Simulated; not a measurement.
Caution, from a PySCF single point (B3LYP-D3(BJ)/def2-TZVPD) at this geometry: the highest occupied level lies above zero, so the state may not be bound. This singlet lies 2.03 eV below the relaxed triplet at the level frozen-core CCSD(T)/aug-cc-pVTZ // B3LYP-D3(BJ)/def2-SVPD (unnamed code).

Species: H₂BFN, SMILES `N[B-]F` (lower singlet) (charge -1, multiplicity 1).

### Question
Give a relaxed geometry from B3LYP-D3(BJ)/def2-SVPD run with the unnamed code.

### Answer
the end point of this relaxation (outside a Z-matrix the atoms follow the SMILES, hydrogens last).
Bonds (Å): N1–B2 1.434, N1–H4 1.027, N1–H5 1.007, B2–F3 1.413. Bond angles (°): B2–N1–H4 122.5, B2–N1–H5 122.1, H4–N1–H5 115.3, N1–B2–F3 107.4.
